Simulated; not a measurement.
Consider the ligand exchange at the Al–C bond: `[SiH3][CH2][AlH][CH2]Cl` + HCl → `[SiH3][CH2][AlH][Cl]` + `CCl`.

Gas-phase electronic energies from the program, PBE0-D4/def2-TZVP geometries. CCSD(T)/CBS is the MP2 limit (def2-TZVPP, def2-QZVPP) plus CCSD(T) − MP2 in def2-TZVPP, frozen cores. This one scheme is used for every species. Functionals use def2-TZVPP. One conformer a species, not always the lowest. Close contacts that the SMILES don't draw, and that count in the energies: Cl···Al 2.48 Å in `[SiH3][CH2][AlH][CH2]Cl`.

`[SiH3][CH2][AlH][CH2]Cl`:

```xyz
13

Si   -0.287   -0.577   -1.995
C    -0.332    0.862   -0.815
Al    0.793    0.607    0.757
C     0.163   -0.615    2.156
Cl   -0.508    0.976    2.832
H    -0.835   -1.796   -1.336
H    -1.067   -0.343   -3.242
H     1.117   -0.884   -2.394
H    -1.369    1.007   -0.491
H    -0.020    1.770   -1.343
H     2.221    1.264    0.936
H    -0.699   -1.262    2.010
H     0.823   -1.008    2.925
```

HCl:

Cartesian coordinates in Å:
```
Cl 0.407 0.464 -0.166
H -0.407 -0.464 0.166
```

`[SiH3][CH2][AlH][Cl]`:

Z-matrix (Å, degrees):
```
Si
C 1 1.869
H 1 1.488 2 110.2
H 1 1.488 2 112.2 3 121.1
H 1 1.491 2 110.0 3 -118.7
Al 2 1.935 1 114.0 3 62.8
H 2 1.096 1 108.3 3 -175.7
H 2 1.096 1 107.9 3 -58.7
Cl 6 2.101 2 118.0 1 -83.0
H 6 1.577 2 124.7 1 96.3
```

`CCl`:

Z-matrix (Å, degrees):
```
C
Cl 1 1.773
H 1 1.088 2 108.6
H 1 1.087 2 108.7 3 -120.0
H 1 1.088 2 108.7 3 120.0
```

```
             level  ΔE (kcal/mol)
         r2SCAN-D4          -38.4
           ωB97X-V          -39.3
           ωB97M-V          -38.4
            r2SCAN          -38.7
              PBE0          -39.2
    MP2/def2-TZVPP          -39.3
CCSD(T)/def2-TZVPP          -38.3
      HF/CBS(def2)          -45.5
```

(1) What does CCSD(T)/CBS give? (An estimate is asked.)

Largest T1 diagnostic among the species: 0.011.

Answers

(1) The program gave: -38.9 kcal/mol. The listed levels differ from it by 0.5, -0.4, 0.5, 0.2, -0.3, -0.4, 0.6, -6.6 kcal/mol.

The D4 term adds +1.5 kcal/mol with B3LYP and +0.9 kcal/mol with PBE0; it sums over pairs of atoms, weighted by their polarisabilities, and B3LYP, whose exchange is more repulsive, gets the larger term. From PBE to PBE0 (25 % exact exchange), in def2-TZVPP and without D4, ΔE moves by −1.5 kcal/mol. In def2-TZVPP, CCSD(T) changes the Hartree–Fock value by +7.2 kcal/mol (the triples alone add +1.1 kcal/mol) and MP2 changes it by +6.2 kcal/mol.

B3LYP here is the variant with VWN-RPA as its local correlation; programs differ in this.

CCSD(T)/CBS has its own doubt, a few kJ/mol and more with outer-core shells, so smaller differences from it don't rank the levels.

Wall times of runs on species here (2 to 13 atoms): PBE0-D4/def2-TZVPP single point (4 runs), 0.2 to 8.5 s each on 2 to 4 threads; wB97X-V/def2-TZVPP single point (4 runs), 0.6 to 20 s each on 2 to 4 threads; wB97M-V/def2-TZVPP single point (4 runs), 0.8 to 27 s each on 2 to 4 threads; CCSD(T)/def2-QZVPP single point (2 runs), 0.95 to 28 s each on 2 threads; MP2/def2-QZVPP single point (2 runs), 11 to 47 s each on 2 to 4 threads; CCSD(T)/def2-TZVPP single point (4 runs), 0.25 s to 6.2 min each on 2 to 4 threads. They ran on AMD EPYC 9R45 or Intel Xeon Platinum 8259CL (where recorded). Some hosts were shared, and the program was a development build.
